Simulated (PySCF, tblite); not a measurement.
Isomers of C4H10FNSi2. Computed values, GFN2-xTB/tblite, gas phase, harmonic and unscaled. The method is semi-empirical: single wavenumbers can be off by several per cent or more. Modes of hydrogen on silicon can be 10 to 20 % off. One conformer each.

Electronic energies: PBE0/pcSseg-1 single points on the GFN2-xTB geometries (PySCF, gas phase).

```
                  SMILES  electronic energy, lowest = 0 (kJ/mol)
C=C/C=C/N([SiH3])[SiH2]F                                     0.0
 F[SiH2]N(C[SiH3])C1=CC1                                   206.8
 N#CC([SiH3])([SiH3])CCF                                   210.9
     N#CC[SiH2]C[SiH2]CF                                   148.4
  F[Si@H]1[SiH2]CN1C1CC1                                    56.2
     N#C[SiH2][SiH2]CCCF                                   148.3
```

**Question.** How do GFN2-xTB zero-point energies change the relative energies?

**Answer.** 
| SMILES | ZPE (kJ/mol) | of it from modes above 1550 cm⁻¹ | electronic (kJ/mol) | with ZPE, lowest = 0 (kJ/mol) | lowest mode (cm⁻¹) | rings |
| --- | --- | --- | --- | --- | --- | --- |
| C=C/C=C/N([SiH3])[SiH2]F | 324.9 | 180.7 | 0.0 | 0.0 | 24 | 0 |
| F[Si@H]1[SiH2]CN1C1CC1 | 343.9 | 166.4 | 56.2 | 75.3 | 46 | 2 |
| N#C[SiH2][SiH2]CCCF | 332.2 | 173.4 | 148.3 | 155.7 | 41 | 0 |
| N#CC[SiH2]C[SiH2]CF | 326.5 | 175.0 | 148.4 | 150.1 | 39 | 0 |
| F[SiH2]N(C[SiH3])C1=CC1 | 323.2 | 170.6 | 206.8 | 205.1 | 35 | 1 |
| N#CC([SiH3])([SiH3])CCF | 319.8 | 167.4 | 210.9 | 205.8 | 57 | 0 |

The zero-point energies span 24.1 kJ/mol, from `N#CC([SiH3])([SiH3])CCF` to `F[Si@H]1[SiH2]CN1C1CC1`. The lowest isomer stays, but the order above it changes.

**Question.** And how do the electronic energies of GFN2-xTB itself compare?

**Answer.** `C=C/C=C/N([SiH3])[SiH2]F` 0.0; `F[Si@H]1[SiH2]CN1C1CC1` 109.1; `N#C[SiH2][SiH2]CCCF` 359.2; `N#CC[SiH2]C[SiH2]CF` 343.0; `F[SiH2]N(C[SiH3])C1=CC1` 180.5; `N#CC([SiH3])([SiH3])CCF` 290.6 kJ/mol, lowest = 0. Against the energies above, taken from the same isomer `C=C/C=C/N([SiH3])[SiH2]F`, the largest difference is 210.9 kJ/mol.

**Question.** What do entropy and thermal enthalpy add at 298.15 K and 1 bar (rigid rotor, harmonic oscillator, one conformer each)?

**Answer.** 
```tsv
SMILES	point group	symmetry number	S (J/(mol K))	H − H(0) (kJ/mol)	ZPE + H − H(0) − TS (kJ/mol)
F[Si@H]1[SiH2]CN1C1CC1	C1	1	413.0	29.02	249.8
N#C[SiH2][SiH2]CCCF	C1	1	445.7	33.00	232.3
N#CC[SiH2]C[SiH2]CF	C1	1	454.4	33.56	224.6
F[SiH2]N(C[SiH3])C1=CC1	C1	1	449.1	32.95	222.3
N#CC([SiH3])([SiH3])CCF	C1	1	437.2	33.01	222.4
```

Not tabulated: `C=C/C=C/N([SiH3])[SiH2]F` (lowest mode only 24 cm⁻¹).

Wall time of the runs with 18 atoms in the input: PBE0/pcSseg-1 NMR shielding in PySCF (6 runs), 35 to 74 s each. They ran on one thread of various Arm Neoverse and Intel Xeon processors. Each time covers all that its run computed. The hosts were shared, so the times are rough.
